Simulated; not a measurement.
Saddle point of CH9BO2, singlet (CH₅B ([BH2][CH3]) + H₂O + H₂O → BH₃O ([BH2][OH]) + CH₄ + H₂O; bonds formed: C2–H7, H5–O8; dative contacts that become bonds: B1–O6; bonds broken: B1–C2, H5–O6, H7–O8), PBE0-D4/def2-TZVP structure:

B1  (-0.742, -0.713, 0.173)
C2  (0.259, 0.331, 1.207)
H3  (-0.149, -1.758, 0.000)
H4  (-1.731, -0.820, 0.858)
H5  (0.286, 0.219, -1.539)
O6  (-1.058, -0.018, -1.129)
H7  (0.809, 0.205, -0.040)
O8  (1.281, 0.355, -1.223)
H9  (-0.289, 1.258, 1.370)
H10  (1.333, 0.577, 1.282)
H11  (0.128, -0.345, 2.052)
H12  (-1.644, -0.569, -1.650)
H13  (1.516, 1.278, -1.362)
(Å)

Energies are electronic, without zero-point energy. Barriers and step energies count from the start structure reached by relaxing down the imaginary mode; all methods use the PBE0-D4 structures, on which another method's saddle can fall below an end. Basis: def2-TZVPP, with def2-QZVPP for the basis limit; cores frozen in the correlated methods. B3LYP uses VWN-RPA correlation. Extrapolation: Hartree–Fock as exp(−7.88 √X), correlation as X^−2.97.

```tsv
method	barrier (kcal/mol)	step energy (kcal/mol)
SPW92	18.01	-1.13
PBE-D4	?	-12.69
BLYP-D4	?	-18.85
r2SCAN-D4	27.66	-14.20
B97M-V	33.82	-16.14
PBE0-D4	29.26	-13.07
B3LYP-D4	32.02	-18.49
r2SCAN0-D4	30.44	-14.21
BHLYP-D4	36.81	-19.42
CAM-B3LYP-D4	32.33	-17.15
wB97X-V	32.77	-16.17
wB97M-V	32.53	-15.42
B2PLYP	33.00	-18.99
PBE-QIDH	31.77	-14.05
RPA on PBE	33.54	-18.07
HF	?	-29.69
MP2	31.54	-15.83
CCSD	36.37	-18.08
CCSD(T)	33.89	-16.50
```

Fill in the withheld barriers. (Judge from chemistry; the value comes from the calculation.)

Computed: PBE-D4 25.49; BLYP-D4 29.33; HF 48.29 kcal/mol. Each is the energy of the saddle less that of the start structure, by the same method.

For comparison, the barrier by CCSD(T) at an estimated basis limit (MP2 extrapolated from triple and quadruple zeta, plus CCSD(T) − MP2 in triple zeta) is 33.71 kcal/mol.

T1 diagnostic: at most 0.011.

The step is the kind of ligand exchange by which a precursor binds to a hydroxyl group, or is hydrolysed, in atomic layer deposition of oxides.

Labels in which every atom is bracketed show which atoms are joined, not bond orders.

For scale, one of the runs: CCSD(T)/def2-TZVPP, 250 basis functions (an equivalent command: `dft run in.yaml --threads 4`). The run took 35 s on 4 CPU threads (shared host), with 6.1 GiB of host memory at its peak.
